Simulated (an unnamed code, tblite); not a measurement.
Removing and adding an electron: dibenziodolium hydroxide (C₁₂H₉IO). The state is a singlet with charge 0. Geometry: PBE0-D4/def2-SVP. The unnamed code, gas phase; energy differences of separate SCF runs; the oxidised species was run as a doublet alone; the reduced species was run as a doublet alone.

```tsv
atom	x (Å)	y (Å)	z (Å)
O1	3.2368	2.1110	1.2563
H2	3.6075	2.4850	0.4451
C3	0.4210	-3.6565	-0.4178
C4	-0.8754	-3.2375	-0.7281
C5	-1.2277	-1.8967	-0.6214
C6	-0.2783	-0.9561	-0.1993
C7	1.0182	-1.3877	0.1094
C8	1.3730	-2.7279	0.0021
I9	2.3480	0.2284	0.7198
C10	0.5434	1.2777	0.3865
C11	0.4585	2.6406	0.6083
C12	-0.7672	3.2603	0.3703
C13	-1.8585	2.5083	-0.0719
C14	-1.7422	1.1371	-0.2733
C15	-0.5240	0.4817	-0.0415
H16	0.6889	-4.7126	-0.5041
H17	-1.6190	-3.9671	-1.0571
H18	-2.2451	-1.5838	-0.8673
H19	2.3874	-3.0606	0.2438
H20	1.3500	3.1582	0.9728
H21	-0.8707	4.3351	0.5362
H22	-2.8167	2.9991	-0.2571
H23	-2.6077	0.5641	-0.6118
```

In the def2 sets I takes a core potential; there is no spin–orbit coupling. The xTB rows come from tblite. HOMO above LUMO, or a gap near zero within one spin, warns that the state may not be the lowest or that an electron is smeared out.

(1) Estimate orbital energies and vertical ionisation energies and electron affinities at: GFN1-xTB; GFN2-xTB; PBE-D4/def2-SVP; PBE0-D4/def2-SVP.

Results:

(1) 
| level | −HOMO (eV) | vertical IE (eV) | −LUMO (eV) | vertical EA (eV) | HOMO–LUMO gap (eV) | IE − EA (eV) | remarks |
| --- | --- | --- | --- | --- | --- | --- | --- |
| GFN1-xTB | 11.57 | 13.81 | 8.14 | 5.82 | 3.43 | 7.99 | – |
| GFN2-xTB | 10.25 | 12.69 | 7.29 | 4.95 | 2.96 | 7.74 | – |
| PBE-D4/def2-SVP | 5.38 | 7.84 | 2.05 | -0.05 | 3.33 | 7.88 | HOMO above zero (-1 doublet), gap within one spin near zero (+1 doublet) |
| PBE0-D4/def2-SVP | 6.64 | 8.20 | 1.33 | -0.07 | 5.31 | 8.27 | HOMO above zero (-1 doublet) |

Relaxing the reduced species (PBE0-D4/def2-SVP) changes its energy by -0.21 eV at PBE0-D4/def2-SVP, so the adiabatic electron affinity to this nearest minimum is 0.14 eV. At PBE-D4/def2-SVP it is 0.22 eV. The highest occupied level of the relaxed charge -1 doublet lies above zero (up to 1.12 eV). By energy differences its removal costs 0.14 eV (each at its own geometry, to the charge 0 singlet, at PBE0-D4/def2-SVP); self-interaction error and the lack of diffuse functions both raise the level.     A HOMO above zero means that the electron is unbound at that level or that self-interaction error raises the level; the energy of removing that electron tells which. Raw xTB energy differences between charge states are shifted by several eV; the methods need an empirical correction for them. Sets without diffuse functions give affinities that are too small. A negative affinity means that the extra electron isn't bound; its size then hangs on the basis.

Wall-clock times with 23 atoms in the input: PBE-D4/def2-SVP single point in the unnamed code (3 runs), 5 to 13 s each on 4 threads; PBE0-D4/def2-SVP single point in the unnamed code (4 runs), 9.5 to 34 s each on 4 threads. They ran on Arm Neoverse V2. The times give a sense of scale, and aren't a controlled comparison. The hosts were shared, and the unnamed code was a development build.
